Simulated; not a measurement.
Ideal-gas functions of `N[BH][SbH2]` at 298.15 K and 1 bar, from a frequency run at PBE0-D4/def2-TZVP.

Molar mass 151.62 g/mol, point group C1 (symmetry number 1), electronic degeneracy 1, moments of inertia 16.03, 188.955, 199.391 u Å². Harmonic wavenumbers (cm⁻¹, unscaled): 121, 212, 408, 434, 600, 610, 642, 823, 889, 909, 1134, 1354, 1640, 1941, 1965, 2609, 3596, 3690.

Use S(trans) = R[1.5 ln M + 2.5 ln T − 1.1517]; rotational temperatures θ = 24.2544 K / I; S(rot) = R[ln(√π/σ · √(T³/θAθBθC)) + 1.5]; for each mode x = 1.438777 ν̃/T, S = R[x/(eˣ − 1) − ln(1 − e⁻ˣ)] and H = RT x/(eˣ − 1); 1 cm⁻¹ = 0.0119627 kJ/mol; R = 8.31446 J/(mol·K).

By hand: the entropy, in J/(mol·K).

Translation 171.5. Rotation: θ = 1.5131, 0.1284, 0.1216 K, giving 103.9. Vibration, mode by mode: 12.90, 8.48, 3.91, 3.54, 1.88, 1.81, 1.60, 0.79, 0.61, 0.56, 0.23, 0.09, 0.03, 0.01, 0.01, 0.00, 0.00, 0.00, in all 36.4. Electronic 0.0. Sum 311.8 J/(mol·K).

By hand: H − E and G − E in kJ/mol, counted from the electronic energy.

Zero-point energy ½ × 23577 × 0.0119627 = 141.0; thermal vibration 6.5; translation, rotation and pV give 4 RT = 9.9. H − E = 157.4 kJ/mol, and G − E = 157.4 − 298.15 × 311.8/1000 = 64.4 kJ/mol.

Vibration gives 12 % of the entropy, 12.9 J/(mol·K) of it from the mode under 150 cm⁻¹: soft modes count most, and the harmonic formula is weakest for them. The sum counts one conformer and one mirror image; others add a mixing term.

Wall-clock times of runs on this molecule (8 atoms): PBE0-D4/def2-TZVP relaxation, 29 s; PBE0-D4/def2-TZVP vibrational analysis, 87 s. They ran on 2 threads of Arm Neoverse V2. The hosts were shared, so the times are rough. The program was a development build.
